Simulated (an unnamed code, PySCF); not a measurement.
Energy difference 2 R1 → P1, each structure at its B3LYP-D3(BJ)/def2-TZVP stationary point, reached from a drawn start (curvature not checked).
P1, F2H2 (SMILES F.F) (charge 0, multiplicity 1):
```xyz
4

F     -1.6671    -0.1080     0.0000
H     -0.7565    -0.3055     0.0000
F      1.0466    -0.2268     0.0000
H      1.3768     0.6403     0.0000
```
R1: HF (SMILES F), charge 0, multiplicity 1.

```
level                                  reaction energy (kcal/mol)  minus CCSD(T)/CBS(aug-cc-pVTZ, aug-cc-pVQZ)
-------------------------------------  --------------------------  -------------------------------------------
HF/aug-cc-pVDZ                                              -3.61                                         1.02
HF/aug-cc-pVTZ                                              -3.46                                         1.17
HF/aug-cc-pVQZ                                              -3.44                                         1.19
SVWN5/def2-TZVPPD                                           -7.62                                        -2.99
PBE-D3(BJ)/def2-TZVPPD                                      -4.99                                        -0.36
BLYP/def2-TZVPPD                                            -4.06                                         0.57
BLYP-D4/def2-TZVPPD                                         -4.50                                         0.13
r2SCAN-D4/def2-TZVPPD                                       -5.07                                        -0.44
B3LYP-D4/def2-TZVPPD                                        -4.73                                        -0.10
PBE0/def2-TZVPPD                                            -4.63                                         0.00
CAM-B3LYP/def2-TZVPPD                                       -5.14                                        -0.51
B2PLYP-D3(BJ)/def2-TZVPPD                                   -4.71                                        -0.08
MP2/aug-cc-pVDZ                                             -4.65                                        -0.02
SCS-MP2/aug-cc-pVTZ                                         -4.35                                         0.28
SCS-MP2/aug-cc-pVQZ                                         -4.27                                         0.36
CCSD/aug-cc-pVDZ                                            -4.53                                         0.10
CCSD/aug-cc-pVTZ                                            -4.58                                         0.05
CCSD/aug-cc-pVQZ                                            -4.48                                         0.15
CCSD(T)/aug-cc-pVDZ                                         -4.78                                        -0.15
CCSD(T)/CBS(aug-cc-pVTZ, aug-cc-pVQZ)                       -4.63                                         0.00
```

 The comparison column counts from a level with limits of its own.

P less R. No zero-point or thermal terms. One arrangement of each flexible species, with no search for the lowest. No counterpoise correction.

Cores are frozen in the correlated methods. CBS(a, b) extrapolates the correlation energy as X⁻³ and adds the Hartree–Fock energy of set b.

Run with the unnamed code with Gaussian orbitals; PySCF for the D3/D4 terms. All values are computed, each at the level named.
